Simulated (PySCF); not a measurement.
C₅H₆F₂O.
Geometry (PBE0-D3(BJ)/def2-SVP, Å), atoms numbered from 1 in this order:
```xyz
14
C5H6F2O angstrom
F      2.561    0.277   -1.376
C      2.338   -0.308   -0.178
F      2.951    0.441    0.772
C      0.881   -0.410    0.118
C     -0.072   -0.069   -0.749
C     -1.514   -0.163   -0.435
C     -2.146    0.737    0.544
O     -1.864   -0.607    0.854
H      2.834   -1.297   -0.189
H      0.613   -0.795    1.107
H      0.198    0.300   -1.744
H     -2.150   -0.551   -1.244
H     -3.209    0.992    0.442
H     -1.520    1.483    1.050
```

Level: wB97X-D/def2-SVPD in PySCF, non-relativistic, on one gas-phase PBE0-D3(BJ)/def2-SVP geometry that isn't relaxed in the solvent. The solvent is an IEF-PCM continuum (van der Waals radii × 1.2), and excitations are vertical TDDFT with non-equilibrium linear response and a frozen core. Only the electrostatic response of the medium enters.

| run | E − E(gas) (kcal/mol) | HOMO (eV) | HOMO–LUMO gap (eV) | dipole (D) | lowest singlet (eV) | static polarisability (au) |
| --- | --- | --- | --- | --- | --- | --- |
| gas | 0.00 | -9.71 | 10.84 | 1.96 | 6.74 | 64.6 |
| P | -2.63 | -9.61 | 10.85 | 2.17 | 6.66 | 72.5 |
| Q | -5.54 | -9.55 | 10.86 | 2.41 | 6.70 | 83.0 |

Question: The runs were made in acetone and benzene. Which run belongs to which solvent?

Answer: P = benzene, Q = acetone. The dielectric constants are 2.271 (benzene), 20.49 (acetone), and the energy falls further as ε rises. The optical constants n² used for the excitations are 2.25, 1.85 in the same order. In this model the ground state sees the solvent through ε alone.

Question: How constant is the ratio of the lowering to (ε − 1)/(2ε + 1)?

Answer: 
```tsv
solvent	(ε − 1)/(2ε + 1)	E − E(gas) (kcal/mol)	ratio (kcal/mol)	polarisation term (kcal/mol)
benzene	0.229	-2.63	-11.5	-2.81
acetone	0.464	-5.54	-11.9	-6.39
```

The ratio changes by +4.0 % in size from benzene to acetone. The polarisation term is half the interaction of the solute with the induced surface charges.

The pairwise dispersion term of wB97X-D wasn't added to the energies; at a given geometry it leaves orbitals and properties as they are.

Run times: 3 timed runs behind this (TDDFT wB97X-D/def2-SVPD; inputs of 14 atoms) needed 55 s to 2.4 min of wall time each, on one thread (processor not recorded).
